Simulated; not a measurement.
Results of a calculation; reference values are marked as such.
The californium ion Cf+ inside a hard spherical wall (all orbitals vanish at R), configuration held at [Rn] 5f10 7s1 and not refilled when levels cross. Code: a radial shooting solver on a logarithmic mesh with Libxc functionals. Model: scalar-relativistic Kohn-Sham, r2SCAN, spin-polarised, spherical densities, finite nucleus; open shells are filled with parallel spins first (spin-orbit coupling, left out, can overturn this in heavy ions); meta-GGA in the generalised Kohn-Sham scheme; Fermi nuclear charge, rms radius 5.84 fm (estimated from 0.836 A^(1/3) + 0.57 fm). Eigenvalues in eV for spin up, with the zero of energy where the potential of the charges vanishes at infinity; a dash marks a level that is unbound or too diffuse for the functional's potential to be trusted. A positive occupied level is held by the wall or, in an anion where self-interaction has pushed it up, behind a barrier. The pressure on the wall is -dE/dV.

| R (bohr) | E (hartree) | kinetic (hartree) | e(6s) | e(6p) | e(5f) | e(7s) | e(6d, empty) | e(7p, empty) | pressure (GPa) |
|---|---|---|---|---|---|---|---|---|---|
| free | -32916.7298 | 39792.887 | -65.098 | -32.302 | -11.901 | -9.849 | -6.664 | -5.097 | 0 |
| 15 | -32916.7298 | 39792.887 | -65.098 | -32.302 | -11.901 | -9.849 | -6.664 | -5.097 | < 0.0001 |
| 12 | -32916.7298 | 39792.887 | -65.097 | -32.302 | -11.900 | -9.849 | -6.663 | -5.092 | 0.000205 |
| 8 | -32916.7274 | 39792.914 | -64.992 | -32.200 | -11.797 | -9.737 | -6.548 | -4.627 | 0.116 |
| 6 | -32916.6999 | 39793.104 | -64.429 | -31.675 | -11.243 | -8.781 | -5.836 | -2.139 | 2.36 |
| 5 | -32916.6275 | 39793.500 | -63.576 | -30.911 | -10.381 | -6.678 | -4.577 | 2.247 | 12.0 |
| 4 | -32916.3347 | 39795.017 | -61.320 | -28.870 | -7.969 | 0.241 | -0.867 | 14.352 | 86.8 |
| 3.5 | -32915.8623 | 39797.426 | -58.633 | -26.233 | -4.946 | 9.276 | 3.767 | 28.221 | 279 |
| 3 | -32914.6112 | 39803.510 | -53.260 | -20.371 | 1.288 | 28.504 | 13.456 | 55.088 | 1050 |
| 2.5 | -32910.8778 | 39820.162 | -41.447 | -5.918 | 14.757 | 72.713 | 35.796 | 111.77 | 4720 |
| 2 | -32898.0002 | 39871.799 | -10.168 | 35.176 | 45.968 | 185.00 | 94.765 | 246.09 | 27300 |

Run times: 11 timed runs behind this took 0.34 to 0.46 s of wall time each (median 0.41 s), on one thread (processor not recorded).
